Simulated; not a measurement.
A set of 12 reactions (group exchange), with CCSD(T)/CBS values in kJ/mol:

| reaction | ΔE |
| --- | --- |
| `F[SiH](F)Br` + `FC(F)=CCl` → `F[Si](F)(F)Br` + `F/C=C/Cl` | -217.4 |
| `O[Si](F)(Cl)Br` + CH₄ → `C[Si](O)(Cl)Br` + H–F | 127.8 |
| `CC(F)BF` + `FBS` → `FBBF` + `CC(F)S` | 154.9 |
| `CBC1=CB1` + `FCCl` → `CBCF` + `ClC1=CB1` | 46.6 |
| `OCB[SiH3]` + `CSC=O` → `O=CS[SiH3]` + `CBCO` | -121.1 |
| `CC(F)BF` + `[AlH3]` → `CC(F)[BH][AlH2]` + H–F | 139.3 |
| `C=N[SiH](C)Cl` + `N=[C](O)[GeH3]` → `C[SiH](Cl)[GeH3]` + `C=NC(=N)O` | 40.8 |
| `CC[Se]C=N` + `NC=O` → `CC[SeH]` + `N=CC(N)=O` | -18.7 |
| `B[N]1[CH2][AlH]1` + `C1[SiH2][SiH2]1` → `BC1[SiH2][SiH2]1` + `[CH2]1[NH][AlH]1` | 78.6 |
| `C/N=C/[SeH]` + `C#CF` → `FC#C[SeH]` + `C=NC` | 20.7 |
| `CCNCC` + `C[S][AlH2]` → `CCC[S][AlH2]` + `CCN` | -30.9 |
| `[BH2][AlH][CH3]` + `C#C` → `C#[C][AlH][CH3]` + BH₃ | -95.1 |

Isolated molecules relaxed with PBE0-D4/def2-TZVP; ΔE leaves out vibrations. CCSD(T)/CBS adds triple-zeta CCSD(T) − MP2 to the extrapolated MP2 energy (def2 sets, frozen cores). This one scheme is used for every species. Double bonds are as drawn, so ΔE can hold a change between cis and trans. Functionals use def2-TZVPP. B3LYP here is the variant with VWN-RPA as its local correlation; programs differ in this. For Br, Ge, Se outer-core shells are correlated without core-valence functions, which leaves a few kJ/mol of doubt a bond. Scalar relativity is left out up to krypton. Each species was taken in one conformer, which may not be the lowest. Close contacts that the SMILES don't draw, and that count in the energies: Al···F 2.07 Å in `CC(F)[BH][AlH2]`.

(1) Give the mean, mean absolute and largest difference (level minus CCSD(T)/CBS, kJ/mol) for: r2SCAN-D4, PBE0-D4, B3LYP-D4, ωB97X-V, B2PLYP, PBE0, HF/def2-TZVPP, MP2/def2-TZVPP, SCS-MP2/def2-TZVPP, CCSD(T)/def2-TZVPP, HF/def2-QZVPP, MP2/def2-QZVPP, SCS-MP2/def2-QZVPP, MP2/CBS(def2). (An estimate is asked.)

The largest T1 diagnostic in the set is 0.017, for `O=CS[SiH3]` (customary mark 0.02).

CCSD(T)/CBS is a level of theory with its own doubt, and the functionals carry their triple-zeta basis error, so these figures describe this set and don't rank the functionals.

Answers

(1) Computed: 
```
             level  mean  mean absolute  largest
         r2SCAN-D4   3.8            5.2     14.9
           PBE0-D4   1.7            5.5     21.3
          B3LYP-D4   4.4            4.9     13.9
           ωB97X-V   2.8            5.3     17.6
            B2PLYP   4.2            5.2     17.4
              PBE0   2.6            6.1     21.8
     HF/def2-TZVPP   5.7           11.3     45.5
    MP2/def2-TZVPP   0.5            4.4    -11.5
SCS-MP2/def2-TZVPP   1.8            5.0     16.4
CCSD(T)/def2-TZVPP   1.3            2.3      6.5
     HF/def2-QZVPP   5.7           11.2     45.1
    MP2/def2-QZVPP  -0.3            4.3    -11.0
SCS-MP2/def2-QZVPP   1.1            4.4     12.6
     MP2/CBS(def2)  -0.8            4.6    -10.6
```

Wall-clock times of runs on species here (2 to 16 atoms): PBE0-D4/def2-TZVPP single point (46 runs), 0.15 to 7 s each; r2SCAN-D4/def2-TZVPP single point (46 runs), 0.5 to 10 s each; wB97X-V/def2-TZVPP single point (46 runs), 0.4 to 17 s each; MP2/def2-QZVPP single point (36 runs), 7 to 47 s each; PBE0-D4/def2-TZVP relaxation (45 runs), 0.76 to 64 s each; PBE0-D4/def2-TZVP vibrational analysis (40 runs), 1.2 s to 5.1 min each. They ran on 2 to 4 threads of various AMD EPYC, Arm Neoverse and Intel Xeon processors (where recorded). Some hosts were shared, and the program was a development build.
